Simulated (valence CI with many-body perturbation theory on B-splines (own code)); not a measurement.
**Sg LXVI in brief**

Calculated by relativistic CI+MBPT: five valence electrons over a frozen Dirac-Fock core [Kr], radial functions for each j: 7 s, 7 p, 8 d, 6 f, 4 g, 1 h, with the one-electron correlation potential Σ1 (screened to all orders), the two-electron term Σ2, the three-electron term Σ3, Breit, model QED; selected single and double excitations, second order for the rest, scaled by the run's own slope (own B-spline code, finite nucleus).

The last digits are not significant, and no measured levels were compared; by estimate large intervals hold to a few tenths of a per cent, small ones and those within an open d or f shell to about a per cent. Excitations out of the core, of the other parity, are not computed and may begin above about 233 eV (a cautious bound); beyond it only levels of the ground parity were kept, without lifetimes.

Levels are named by their leading jj configuration (3d3/2^4 stands for four electrons in 3d with j = 3/2), which in mixed levels can hold well under half, so a name can repeat and another be missing.

Rates and lifetimes use the calculated energies. Strong lines usually hold to 10 to 20 %, long lifetimes can be off by a factor of two.

Task: What is the ground level?

Result: (4d3/2^4 4d5/2) J=5/2, composition 28 % 4d5 2D + 21 % 4d5 4P + 21 % 4d5 2F, g = 1.217.

Task: How well does LS coupling describe the low levels?

Result: Among the lowest 20 levels the leading LS term, summed over configurations, holds 50 % on average. For single configurations the figures are 50 % in LS and 99 % in jj coupling. Terms mix most in the J = 5/2 level at 8.083 Ry, where the leading one holds 28 %.

Task: What is the ionisation energy?

Result: 4538.6 eV; NIST lists 4540 ± 30 eV (theoretical).

Cost: the run behind this took 3.5 min (wall time) on one thread of Intel Xeon at 2.3 GHz. The host was shared with other jobs.
